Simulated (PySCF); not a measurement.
## Substituent effects on chemical shifts

Parent skeleton `[CH3:1][CH2:2][C:3](=[O:4])[CH2:5][SiH3:6]`; one hydrogen on atom 2 is replaced by X. Hydrogens on one atom are averaged.

Theoretical values (PySCF): σ from GIAO-PBE0/pcSseg-1, GFN2-xTB structure. No relativistic terms, one averaged value for each set of equivalent atoms, one computed conformer, isolated molecule.

Scale: 13C, 29Si, 1H against TMS; 17O against H2O (reference shieldings calculated alike).

Parent (X = H): C1 10.0, C2 39.0, C3 213.6, O4 647.6, C5 31.1, Si6 -65.8, H(C1) 1.06, H(C2) 2.44, H(C5) 2.24 ppm. Effects are Δδ = δ(X) − δ(H), positive for deshielding.

**Question.** Give Δδ (ppm) for X = ethynyl, SO3H, SO2CH3, SH, SSiH3, CCl3, CH2SiH3, CH2CN, CH=NMe.

**Answer.** 
```tsv
X	SMILES	C1	C2	C3	O4	C5	Si6	H(C1)	H(C2)	H(C5)
ethynyl	C#C[C@H](C)C(=O)C[SiH3]	+10.8	+1.8	-1.2	-13.1	+0.3	-0.5	+0.45	+0.64	+0.68
SO3H	C[C@@H](C(=O)C[SiH3])S(=O)(=O)O	+5.3	+39.9	-6.2	+23.2	-5.9	+12.6	+0.72	+1.33	+0.41
SO2CH3	C[C@@H](C(=O)C[SiH3])S(C)(=O)=O	+0.0	+37.3	+6.3	+36.3	-3.9	-15.5	+0.73	+1.09	+0.38
SH	C[C@H](S)C(=O)C[SiH3]	+12.1	+7.3	-4.3	-45.1	-1.2	-1.7	+0.46	+0.66	+0.41
SSiH3	C[C@@H](S[SiH3])C(=O)C[SiH3]	+14.6	+9.0	+4.0	-67.0	+1.0	+0.6	+0.47	+0.96	+0.20
CCl3	C[C@H](C(=O)C[SiH3])C(Cl)(Cl)Cl	+9.1	+30.3	-1.1	+1.8	+0.2	+5.0	+0.54	+0.96	+0.09
CH2SiH3	C[C@H](C[SiH3])C(=O)C[SiH3]	+10.4	+13.7	+5.7	+9.4	-8.9	+5.4	+0.12	-0.13	-0.07
CH2CN	C[C@@H](CC#N)C(=O)C[SiH3]	+9.7	+8.2	+2.7	-18.1	-0.5	+0.4	+0.34	+0.32	+0.15
CH=NMe	C/N=C\[C@H](C)C(=O)C[SiH3]	+8.0	+9.5	-0.6	-8.6	+3.6	+0.1	+0.17	+1.68	+0.08
```

**Question.** Which position responds most, and to which substituents?

**Answer.** O4: from -67.0 ppm with SSiH3 to +36.3 ppm with SO2CH3.

Unscaled 17O shifts of doubly bonded oxygen tend to come out too high, by tens of ppm or more. Experimental scales use liquid or dissolved standards, which lie at an offset from isolated H2O (liquid H2O: subtract about 36 ppm).

Run times: 10 timed runs behind this (PBE0/pcSseg-1 NMR shielding; inputs of 16 to 22 atoms) needed 16 s to 3.6 min of wall time each (median 31 s), on one thread of Intel Xeon 6975P-C or Intel Xeon at 2.5 GHz. The hosts were shared with other jobs, which can slow a run.
